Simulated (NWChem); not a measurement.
C3H4O3; SMILES CC1OC(=O)O1

```xyz
10

C     -0.4869    -2.0110     0.0000
C      0.4575    -0.8536     0.0000
O      0.2033     0.1240     1.0098
C     -0.0152     1.0085     0.0000
O     -0.2932     2.1520     0.0000
O      0.2033     0.1240    -1.0098
H     -0.3164    -2.6302    -0.8923
H     -1.5262    -1.6544     0.0000
H     -0.3164    -2.6302     0.8923
H      1.5198    -1.1483     0.0000
```
Atoms are numbered in this order, from 1.

Results from NWChem. Coordinates come from a PBE0/def2-SVP optimisation.

Question: Order these by “dipole (D)”, lowest first: TPSS/aug-cc-pVDZ; TPSS/cc-pVDZ; TPSS/cc-pVTZ.

Answer: TPSS/cc-pVDZ (4.02), TPSS/cc-pVTZ (4.23), TPSS/aug-cc-pVDZ (4.35)
